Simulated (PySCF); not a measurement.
## `InChI=1S/C5H4N2/c6-4-2-1-3-5-7/h1-2H,3H2/b2-1+`

Geometry:
```
atom   x (Å)   y (Å)   z (Å)
  N1   3.582  -0.561  -0.162
  C2   2.445  -0.552  -0.304
  C3   1.048  -0.558  -0.492
  C4   0.204  -0.078   0.419
  C5  -1.284  -0.080   0.250
  C6  -1.782   1.278   0.261
  N7  -2.161   2.355   0.268
  H8   0.708  -0.990  -1.425
  H9   0.578   0.356   1.337
 H10  -1.578  -0.553  -0.691
 H11  -1.756  -0.615   1.081
```

Computed, not measured: GIAO B97-2/pcSseg-1 magnetisability, rotational g tensor and spin-rotation constants, non-relativistic, gas phase (PySCF 2.14.0). Geometry: GFN2-xTB.

Give the nuclear spin-rotation constants along the inertial axes (H = +C I·J) beside the isotropic shieldings.

Rotational constants 10.7278, 1.0757, 1.0156 GHz. A star marks the isotopologue with that one atom substituted, in its own axes.
```csv
atom,isotope,Caa (kHz),Cbb (kHz),Ccc (kHz),mean (kHz),σ (ppm)
N1,14N,0.898,0.211,0.220,0.443,-49.9
N7,14N,1.386,0.130,0.227,0.581,-32.4
H8,1H,-1.161,-0.068,0.026,-0.401,26.3
H9,1H,-1.093,-0.058,0.036,-0.372,25.1
H10,1H,-1.175,-0.077,-0.011,-0.421,28.8
H11,1H,-1.059,-0.062,-0.032,-0.384,28.6
C2,13C*,0.904,0.399,0.432,0.578,67.8
C3,13C*,3.432,0.253,0.291,1.325,76.8
C4,13C*,4.296,0.285,0.368,1.649,36.6
C5,13C*,1.517,0.160,0.158,0.612,162.4
C6,13C*,2.533,0.215,0.441,1.063,70.4
```
For the geometry as given, no vibrational averaging.

How do the rotational constants and the g tensor change when H8, H9, H10, H11 are replaced by deuterium?

Constants 8.7292, 1.0526, 0.9932 GHz; g -0.0501, -0.0180, -0.0225, against -0.0594, -0.0181, -0.0231 before.

Timing: the PySCF run behind this (11 atoms in its input) needed 27 s (wall time) on one thread of Intel Xeon Platinum 8259CL, with a peak memory of 0.7 GiB. The host was shared with other jobs.
